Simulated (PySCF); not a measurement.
H3GaO2Se (SMILES [OH][Ga]([OH])[SeH]), singlet, at a GFN2-xTB geometry (such geometries of metal compounds can be far from the true shape), with bond 5-4 at 1.8 times its length.

The PySCF input:
```python
from pyscf import gto, scf, mcscf, mp
import numpy

mol = gto.Mole()
mol.atom = '''
    Ga    0.30993095   -0.41313505    0.55241937
    O     1.81001882   -1.30946559    0.50506913
    H     2.42054750   -1.38633011   -0.22436879
    O    -0.58094586   -0.47736234    2.05184660
    H     0.04433434   -1.39316353    3.36934778
    Se   -0.58565416    0.83187557   -1.17015617
    H    -1.71518113    1.19051160   -0.35443944
'''
mol.basis = 'sto-3g'
mol.verbose = 3
mol.build()

mf = scf.RHF(mol)
mf.kernel()
mc = mcscf.CASSCF(mf, 2, 2)
mc.fix_spin_(ss=0.0)
noons, natorbs = mcscf.addons.make_natural_orbitals(mp.MP2(mf).run())
mc.kernel(natorbs)
occ = numpy.linalg.eigvalsh(mc.fcisolver.make_rdm1(mc.ci, mc.ncas, mc.nelecas))[::-1]
ss = mc.fcisolver.spin_square(mc.ci, mc.ncas, mc.nelecas)[0]
print('natural occupations', occ.round(4), ' <S^2>', round(ss, 4))
```

Question: What number of basis functions does CASSCF(2,2)/STO-3G (PySCF) give?

Answer: 49

Question: What nuclear repulsion energy does CASSCF(2,2)/STO-3G give?

Answer: 535.3850 Eh

Question: Estimate the natural occupations of the active orbitals that CASSCF(2,2)/STO-3G returns for this input.

Answer: 1.65, 0.35

Question: Predict the SCF-reference Mulliken (on the basis functions themselves) charges in atom order from CASSCF(2,2)/STO-3G.

Answer: Ga1 0.68, O2 -0.46, H3 0.19, O4 -0.30, H5 0.02, Se6 -0.12, H7 -0.01

Question: What SCF-reference HOMO energy does CASSCF(2,2)/STO-3G give?

Answer: -7.45 eV

Question: Give the total energy at the level CASSCF(2,2)/STO-3G.

Answer: -4423.8399 Eh
